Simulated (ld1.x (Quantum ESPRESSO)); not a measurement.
**Scattering properties, PAW potential for Zn**

ld1.x (Quantum ESPRESSO) 7.5 input, shortened:

```
&input
   title='Zn', zed=30., rel=1, dft='PBE', iswitch=3,
   config='[Ar] 3d10 4s2 4p0'
 /
 &inputp
   pseudotype=3, lpaw=.true., tm=.true., lloc=-2, rcloc=1.65,
   nlcc=.true., new_core_ps=.true., rcore=1.30,
   which_augfun='GAUSS', rmatch_augfun=0.90
 /
6
4S  1  0   2.00   0.00  1.85  2.45  0.0
4S  1  0   0.00   2.50  1.85  2.45  0.0
4P  2  1   0.00   0.00  2.60  3.40  0.0
4P  2  1   0.00   2.60  2.60  3.40  0.0
3D  3  2  10.00   0.00  1.15  1.55  0.0
3D  3  2   0.00  -0.40  1.15  1.55  0.0
 &test
   configts(1)='3d10 4s2 4p0'
 /
```

The phase is arctan(r·u′/u) with u = r·R(r), unwrapped; energies in Ry, scanned from -3 to 5 Ry. A pole is an energy at which the radial function vanishes at the test radius. The pseudo phase is shifted by a multiple of π to meet the all-electron one at the reference energy, and phase errors are pseudo minus all-electron; the curves can meet again beyond the range given. Levels narrower than the energy grid can be missing from the lists of poles.

```tsv
channel	radius (bohr)	reference energy (Ry)	poles, all-electron	poles, pseudo	unbroken range about the reference energy with phases within 0.05 rad	phase error 1 Ry above the reference energy (rad)
s	3.69	-0.44	-0.14, 3.12	-0.14, 3.12	below 5.0	-0.000
p	3.69	-0.08	0.54, 3.89	0.53, 3.80	below 4.6	-0.004
d	3.69	-0.75	-0.73, 1.74	-0.73, 1.74	below 3.3	-0.000
```

Phases in the s channel:

```tsv
E (Ry)	all-electron	pseudo
-3.00	1.403	1.403
-2.52	1.385	1.385
-2.04	1.358	1.357
-1.56	1.312	1.312
-1.08	1.205	1.205
-0.60	0.268	0.267
-0.12	-1.587	-1.587
0.36	-1.792	-1.792
0.84	-2.069	-2.069
1.32	-3.411	-3.414
1.80	-4.390	-4.390
2.28	-4.585	-4.585
2.76	-4.670	-4.670
3.24	-4.725	-4.726
3.72	-4.774	-4.774
4.20	-4.830	-4.833
4.68	-4.924	-4.939
```

The calculation behind this needed 2.3 s (wall time) on one thread (processor not recorded).
